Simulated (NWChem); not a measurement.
System: BH$_{2}$OF$_{3}$; SMILES of its parts FB(F)F.O

Here is an NWChem input.

```
start job
memory heap 200 mb stack 900 mb global 1100 mb
geometry units angstroms noautoz
  B     -0.001054     0.261151     0.028487
  F      1.095023     0.301950     0.821903
  F     -1.193948     0.315686     0.665376
  F      0.084524     0.898181    -1.144309
  O      0.017155    -1.431283    -0.422418
  H     -0.769117    -1.823765    -0.015853
  H      0.784606    -1.820930     0.021098
end
basis spherical
  * library def2-svp
end
dft
  xc xcamb88 1.00 lyp 0.81 vwn_5 0.19 hfexch 1.00
  cam 0.33 cam_alpha 0.19 cam_beta 0.46
  iterations 150
  mulliken
end
task dft energy
```

Structure relaxed at the PBE0/def2-SVP level.

### Question
Give the results of this calculation. (CAM-B3LYP/def2-SVP.) Quantities: energy (Ha); highest occupied level (eV); orbital gap (eV); dipole (D).

### Answer
```
Property                      Result
---------------------------  -------
energy (Ha)                  -400.59
highest occupied level (eV)   -12.04
orbital gap (eV)               13.16
dipole (D)                      4.73
```
